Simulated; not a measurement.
Reactions of `C=C=C(F)N[SiH3]`.

Isolated molecules relaxed with PBE0-D4/def2-TZVP; ΔE leaves out vibrations. CCSD(T)/CBS is the MP2 limit (def2-TZVPP, def2-QZVPP) plus CCSD(T) − MP2 in def2-TZVPP, frozen cores. This one scheme is used for every species. Functionals use def2-TZVPP. For Ge outer-core shells are correlated without core-valence functions, which leaves a few kJ/mol of doubt a bond. Scalar relativity is left out up to krypton. One conformer a species, not always the lowest.

| reaction | ωB97X-V (kJ/mol) | CCSD/CBS(def2) (kJ/mol) | r2SCAN-D4 (kJ/mol) | PBE-D4 (kJ/mol) | CCSD(T)/CBS(def2) (kJ/mol) |
| --- | --- | --- | --- | --- | --- |
| `C=C=C(F)N[SiH3]` + `N[BH][GeH3]` → `N[B]([SiH3])[GeH3]` + `C=C=C(N)F` | 61 | 64 | 56 | 45 | 62 |
| `C=C=C(F)N[SiH3]` + H₂O → `C=C=C(O)F` + `N[SiH3]` | 20 | 27 | 20 | 23 | 29 |
| `C=C=C(F)N[SiH3]` + `C[NH][GeH3]` → `C[N]([SiH3])[GeH3]` + `C=C=C(N)F` | -5 | -5 | -5 | -5 | -5 |
| `C=C=C(F)N[SiH3]` + `C[SiH2]CF` → `C[SiH]([SiH3])CF` + `C=C=C(N)F` | 47 | 52 | 42 | 29 | 51 |
| `C=C=C(F)N[SiH3]` + `N[SiH](N)N` → `N[SiH](N)N[SiH3]` + `C=C=C(N)F` | -6 | -5 | -7 | -7 | -5 |
| `C=C=C(F)N[SiH3]` + `B1CN1` → `[SiH3]N1BC1` + `C=C=C(N)F` | -20 | -22 | -23 | -19 | -21 |
| `C=C=C(F)N[SiH3]` + `N[SiH](Cl)Cl` → `[SiH3]N[SiH](Cl)Cl` + `C=C=C(N)F` | -4 | -4 | -4 | -4 | -4 |
| `C=C=C(F)N[SiH3]` + CH₄ → `C=C=C(C)F` + `N[SiH3]` | -6 | -12 | -2 | 0 | -10 |

Largest T1 diagnostic: 0.013, for `B1CN1`.

Wall times of runs on species here (3 to 14 atoms): PBE-D4/def2-TZVPP single point (19 runs), 0.25 to 18 s each on 2 to 4 threads; CCSD(T)/def2-TZVPP single point (19 runs), 0.3 s to 17 min each on 2 to 4 threads, plus one NVIDIA H100 GPU for one of the runs. They ran on various AMD EPYC, Arm Neoverse and Intel Xeon processors (where recorded). Some hosts and some GPUs were shared, and the program was a development build.
